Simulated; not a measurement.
Results of a calculation; reference values are marked as such.
Species: Ho19+. Configuration: [Kr] 4d10 4f2. Code: a radial shooting solver on a logarithmic mesh with Libxc functionals. Model: Dirac Kohn-Sham, XLYP, spin-unpolarised, spherical densities, point nucleus; open shells fill j = l - 1/2 first.

Normalised radial functions P(r) = r R(r) (large component), r in bohr:

```
   r/bohr * 3d5/2, o 4d5/2, + 5s1/2 (the largest magnitude, 2.22, reaches the edge; | marks zero, & curves that meet)
  0.00165                             &+
 0.002148                             &+
 0.002797                             & +
 0.003642                             & +
 0.004743                             & +
 0.006176                             &  +
 0.008042                             &  +
  0.01047                             &  +
  0.01353                             &  +
  0.01761                             o*+
  0.02293                             |&
  0.02986                            +|o*
  0.03889                          +  | o *
  0.05063                         +   |   o  *
  0.06593                         +   |     o    *
  0.08585                           + |       o        *
   0.1118                             | +       o           *
   0.1456                             |     +    o               *
   0.1895                             |     + o                  *
   0.2468                             o+                     *
   0.3214                    o  +     |              *
   0.4185            o       +        |       *
   0.5449           o              +  |  *
   0.7096               o             |*       +
   0.9239                      o      *              +
    1.203                           o *           +
    1.567                             &    +
     2.04                             &+
    2.656                             &
```

3d5/2: eigenvalue -1820.1 eV, 0 radial nodes, <r> = 0.209 bohr, 90 % of the charge inside 0.325 bohr. 4d5/2: eigenvalue -615.45 eV, 1 radial node at r = 0.250 bohr, <r> = 0.550 bohr, 90 % of the charge inside 0.811 bohr. 5s1/2 (empty): eigenvalue -419.20 eV, 4 radial nodes at r = 0.0250, 0.0992, 0.256, 0.582 bohr, <r> = 0.977 bohr, 90 % of the charge inside 1.36 bohr.

The calculation behind this needed 0.14 s of wall time on one thread (processor not recorded).
